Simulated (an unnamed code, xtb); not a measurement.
Final energies of Ge(Et)4, multiplicity 1 in kcal/mol relative to the start "reference geometry (rough xTB geometry)", each level at its own relaxed geometry (xtb for GFN2-xTB, else the unnamed code in def2-SVP; the unnamed code runs restricted). These are local relaxations, not a global search.

The structure taken as zero, at PBE0/def2-SVP:

```xyz
29

C      1.3017     2.6113     0.4445
C      0.3320     1.8832    -0.4802
Ge    -0.0015    -0.0004     0.0002
C     -0.8558    -0.0804     1.7760
C     -1.2278    -1.4852     2.2381
C      1.7064    -0.9855     0.0510
C      2.5049    -0.9377    -1.2472
C     -1.1885    -0.8183    -1.3458
C     -2.5740    -0.1877    -1.4363
H      0.9400     2.6293     1.4853
H      2.2934     2.1305     0.4571
H      1.4555     3.6594     0.1389
H     -0.6419     2.4016    -0.4997
H      0.7027     1.9036    -1.5195
H     -1.7507     0.5647     1.7467
H     -0.1699     0.3924     2.4996
H     -1.9373    -1.9684     1.5468
H     -0.3453    -2.1419     2.3039
H     -1.7007    -1.4804     3.2340
H      2.3034    -0.5783     0.8851
H      1.4827    -2.0305     0.3256
H      2.7688     0.0952    -1.5268
H      3.4487    -1.5026    -1.1724
H      1.9401    -1.3650    -2.0915
H     -0.6771    -0.7624    -2.3219
H     -1.2697    -1.8937    -1.1118
H     -3.1186    -0.2587    -0.4808
H     -2.5211     0.8815    -1.6976
H     -3.2003    -0.6756    -2.2013
```
Charge 0, spin multiplicity 1.

```json
[
 {"start": "ligands placed rigidly round Ge3: tetrahedral", "ends at PBE0 as": "same bonds, tetrahedral (C2); against the zero: another conformation, C–C–Ge–C torsions 40/41/59/61/62° against 57/63°", "GFN2-xTB": "0.8", "PBE": "1.1", "PBE0": "1.2"},
 {"start": "reference geometry (rough xTB geometry)", "ends at PBE0 as": "same bonds, tetrahedral (S4)", "GFN2-xTB": "0.0", "PBE": "0.0", "PBE0": "0.0"}
]
```
